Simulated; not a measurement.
A set of 12 reactions (ligand exchange), with CCSD(T)/CBS values in kJ/mol:

```csv
reaction,ΔE
`[F][Hf]([F])([F])[I]` + `CCNC` → `CC[N](C)[Hf]([F])([F])[F]` + HI,77.7
`C#C[SiH2]CC` + CH₃SH → `CC[SiH2]SC` + `C#C`,-21.1
`[SiH3][SiH2]BS` + `O[SiH2]F` → `F[SiH2]O[SiH2][SiH3]` + `BS`,-98.3
`N=C=CNB[SiH3]` + `OCS` → `[SiH3]BOCS` + `N=C=CN`,9.9
`[SiH3][SiH2]BS` + `O[SiH3]` → `[SiH3]O[SiH2][SiH3]` + `BS`,-99.9
`[OH][GeH2][OH]` + H₂S → `[OH][GeH2][SH]` + H₂O,-19.5
`C=[CH][SnH2][Cl]` + `N=C=O` → `O=C=[N][SnH2][Cl]` + `C=C`,-61.2
`[SiH3]C([SiH3])S` + `[OH][SnH2][Cl]` → `[SiH3][O][SnH2][Cl]` + `[SiH3]CS`,-100.0
`BOC[SiH2]Br` + `[OH][AlH2]` → `[AlH2][O][SiH2]Br` + `BOC`,-136.2
`F[Si]1([SiH3])[O][GeH2]1` + `[GeH3][SeH]` → `[SiH3][Se][GeH3]` + `F[SiH]1[O][GeH2]1`,-64.4
`C#[C][AlH2]` + `C[SeH]` → `C[Se][AlH2]` + `C#C`,-61.5
`[SiH3][SnH2][CH2]Cl` + `NB[SeH]` → `NB[Se][SiH3]` + `Cl[CH2][SnH3]`,-25.9
```

Computed with an electronic-structure code on PBE0-D4/def2-TZVP structures; ΔE is electronic, products minus reactants. CCSD(T)/CBS adds triple-zeta CCSD(T) − MP2 to the extrapolated MP2 energy (def2 sets, frozen cores). This one scheme is used for every species. Functionals use def2-TZVPP. B3LYP here is the variant with VWN-RPA as its local correlation; programs differ in this. def2 core potentials past Kr. For Br, Ge, Hf, I, Se, Sn outer-core shells are correlated without core-valence functions, which leaves a few kJ/mol of doubt a bond. Scalar relativity is left out up to krypton. One conformer a species, not always the lowest.

(1) Give the mean, mean absolute and largest difference (level minus CCSD(T)/CBS, kJ/mol) for: B3LYP-D4, ωB97M-V, B2PLYP, PBE, r2SCAN, B3LYP, HF/def2-TZVPP, MP2/def2-TZVPP, CCSD/def2-TZVPP, CCSD(T)/def2-TZVPP, HF/def2-QZVPP, MP2/def2-QZVPP, HF/CBS(def2), MP2/CBS(def2). (An estimate is asked.)

The largest T1 diagnostic in the set is 0.018, for `N=C=O` (customary mark 0.02).

CCSD(T)/CBS is a level of theory with its own doubt, and the functionals carry their triple-zeta basis error, so these figures describe this set and don't rank the functionals.

Answers

(1) Computed: 
```csv
level,mean,mean absolute,largest
B3LYP-D4,0.1,2.6,8.5
ωB97M-V,0.3,2.0,3.4
B2PLYP,-0.1,4.2,6.2
PBE,9.5,10.0,23.5
r2SCAN,3.2,3.3,7.1
B3LYP,1.6,5.1,10.3
HF/def2-TZVPP,-8.5,18.7,-31.0
MP2/def2-TZVPP,-1.3,2.5,-7.8
CCSD/def2-TZVPP,-0.7,4.1,6.5
CCSD(T)/def2-TZVPP,0.6,2.5,-6.5
HF/def2-QZVPP,-9.1,19.9,-33.9
MP2/def2-QZVPP,-1.8,2.6,-9.9
HF/CBS(def2),-9.2,20.1,-34.3
MP2/CBS(def2),-1.9,3.3,-11.3
```

Wall times of runs on species here (2 to 16 atoms): PBE0-D4/def2-TZVPP single point (45 runs), 0.2 to 4.2 s each on 2 to 4 threads, plus one NVIDIA H100 GPU for 2 of the runs; wB97M-V/def2-TZVPP single point (45 runs), 0.55 to 16 s each on 2 to 4 threads, plus one NVIDIA H100 GPU for 2 of the runs; MP2/def2-QZVPP single point (35 runs), 4.3 to 35 s each on 2 to 4 threads, plus one NVIDIA H100 GPU for 2 of the runs; PBE0-D4/def2-TZVP vibrational analysis (33 runs), 0.8 s to 3.3 min each on 2 to 4 threads, plus one NVIDIA H100 GPU for one of the runs. They ran on various AMD EPYC, Arm Neoverse and Intel Xeon processors (where recorded). Some hosts and some GPUs were shared, and the program was a development build.
